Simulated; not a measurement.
Calculated with an electronic-structure code (gas phase, PBE0-D4/def2-TZVP geometries, no zero-point term in ΔE). CCSD(T)/CBS adds triple-zeta CCSD(T) − MP2 to the extrapolated MP2 energy (def2 sets, frozen cores). Functionals use def2-TZVPP. B3LYP here is the variant with VWN-RPA as its local correlation; programs differ in this.

Reaction (formal exchange of groups at the Si–C bond): `F[SiH](F)C#C[SiH3]` + `C=C([SiH3])[SiH3]` → `[SiH3]C=C([SiH3])[SiH3]` + `C#C[SiH](F)F`

CCSD(T)/CBS gives +0.49 eV.

(1) Another level gave +0.52 eV. Which?
A. B3LYP/def2-TZVPP
B. HF/def2-TZVPP
C. CCSD/def2-TZVPP
D. PBE-D4/def2-TZVPP

Largest T1 diagnostic among the species: 0.013.

Results:

(1) C. CCSD/def2-TZVPP 0.52, PBE-D4 0.46, B3LYP 0.58, HF/def2-TZVPP 0.65 eV.

The D4 term adds −0.08 eV with B3LYP and −0.05 eV with PBE0; it sums over pairs of atoms, weighted by their polarisabilities, and B3LYP, whose exchange is more repulsive, gets the larger term. In def2-TZVPP, CCSD(T) changes the Hartree–Fock value by −0.15 eV (the triples alone add −0.02 eV) and MP2 changes it by −0.13 eV.

CCSD(T)/CBS has its own doubt, a few kJ/mol and more with outer-core shells, so smaller differences from it don't rank the levels.

Wall-clock times of runs on species here: PBE0-D4/def2-TZVP vibrational analysis (2 runs), 67 s to 2.1 min each. They ran on 2 to 4 threads of Arm Neoverse V2 (where recorded). Some shared hosts; development build.
